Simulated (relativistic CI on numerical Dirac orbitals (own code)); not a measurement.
# No XIII: q coefficients and field-shift factors

These numbers are calculated, not measured: Dirac-Coulomb-Breit CI, separate exchange-only KLI orbitals for each configuration, derivatives by finite differences, unscaled Slater integrals, QED left out (own radial code, finite nucleus).

Configuration list (outside the closed core [Xe] 4f14 5d10 6p6): 5f⁴6s², 5f⁶, 5f⁵6s, 5f³6s²7s, 5f²6s²7s². Levels of other configurations are missing.

With x = (α/α₀)² − 1 an excitation energy changes as ω = ω₀ + qx; K = 2q/ω₀ is the relative enhancement. Terms are leading LS components, so labels can repeat. The field-shift factor is F = δν/δ⟨r²⟩ for the transition from the lowest level.

Lowest level 5f⁴6s² ⁵I4.

```tsv
Level	ω₀ (cm⁻¹)	q (cm⁻¹)	K	F (GHz/fm²)
5f⁴6s² ⁵I5	17085.9	19360	2.27	7.57
5f⁴6s² ³F2	19640.4	-4748	-0.484	1.08
5f⁴6s² ⁵I6	28374.6	25110	1.77	10.6
5f⁴6s² ³G4	31262.2	12470	0.798	7.43
5f⁴6s² ⁵F1	31857.3	16510	1.04	8.59
5f⁴6s² ⁵I7	34525.9	22330	1.29	10.6
5f⁴6s² ⁵F3	37004.6	16900	0.914	9.35
5f⁴6s² ⁵G2	38301.2	15930	0.832	9.21
5f⁴6s² ³K8	38607.7	19320	1	10.3
5f⁴6s² ⁵G3	40133.2	16190	0.807	9.5
5f⁴6s² ⁵S2	41711.3	19950	0.957	10.8
5f⁴6s² ³G5	47768.1	21510	0.9	12
5f⁴6s² ³K6	48105.0	32320	1.34	15.2
```

At this charge energies of transitions that change n are usually good to better than 1 %, and those within a shell (Δn = 0) to a few per cent. Terms inside the open d or f shell come out 10 to 20 % too wide with unscaled integrals. Levels and lines within the n = 5 or 6 shells can be off by up to 10 % or somewhat more, and those that change n by about 2 %, since core polarisation is missing.
